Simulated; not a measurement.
CH6FGaSi: where a starting geometry ends

The starting geometry of this gas-phase singlet was optimised with GFN2-xTB.

```yaml
atoms:
  - { symbol: C, position_ang: [1.3470, 0.5365, 2.8585] }
  - { symbol: F, position_ang: [-0.1646, 2.5955, 0.8779] }
  - { symbol: Ga, position_ang: [0.7068, 0.9856, 0.9983] }
  - { symbol: Si, position_ang: [-1.6907, 0.6579, 0.4113] }
  - { symbol: H, position_ang: [0.6025, 0.8622, 3.5926] }
  - { symbol: H, position_ang: [2.2812, 1.0648, 3.0806] }
  - { symbol: H, position_ang: [1.5283, -0.5306, 3.0104] }
  - { symbol: H, position_ang: [1.4930, 0.8152, -0.3451] }
  - { symbol: H, position_ang: [-2.1785, 1.2625, -0.8512] }
  - { symbol: H, position_ang: [-2.7493, 1.2045, 1.2970] }
```

Task: Predict what it relaxes into with r2SCAN-D4/def2-SVP.

Result: It rearranges to `[CH3][GaH][SiH2]F`. Contacts that open: F2–Ga3 (1.83 → 3.33 Å). Contacts that close: F2–Si4 (2.51 → 1.64 Å).

The energy falls by 1.61 eV over 44 steps:

```json
{"step": "1", "E − E(last) (eV)": "1.611"}
{"step": "6", "E − E(last) (eV)": "0.251"}
{"step": "11", "E − E(last) (eV)": "0.074"}
{"step": "15", "E − E(last) (eV)": "0.054"}
{"step": "20", "E − E(last) (eV)": "0.018"}
{"step": "25", "E − E(last) (eV)": "0.001"}
{"step": "30", "E − E(last) (eV)": "0.000"}
{"step": "34", "E − E(last) (eV)": "0.000"}
{"step": "39", "E − E(last) (eV)": "0.000"}
{"step": "44", "E − E(last) (eV)": "0.000"}
```

Final geometry (Å):

```yaml
atoms:
  - { symbol: C, position_ang: [1.5107, 0.7492, 2.7780] }
  - { symbol: F, position_ang: [-1.9344, 2.4206, 1.6996] }
  - { symbol: Ga, position_ang: [0.6179, 0.3809, 1.0674] }
  - { symbol: Si, position_ang: [-1.4720, 1.4242, 0.4797] }
  - { symbol: H, position_ang: [0.9685, 1.4763, 3.3992] }
  - { symbol: H, position_ang: [2.5305, 1.1274, 2.5937] }
  - { symbol: H, position_ang: [1.6222, -0.1899, 3.3465] }
  - { symbol: H, position_ang: [1.2946, -0.6263, 0.0646] }
  - { symbol: H, position_ang: [-1.3834, 2.2541, -0.7644] }
  - { symbol: H, position_ang: [-2.5789, 0.4375, 0.2658] }
```

Frequencies at the end are all real (lowest 30 cm⁻¹). Run with an electronic-structure code, 88 s on 2 threads of AMD EPYC 7R43 64-Core Processor (Zen 3), with other jobs on the host.
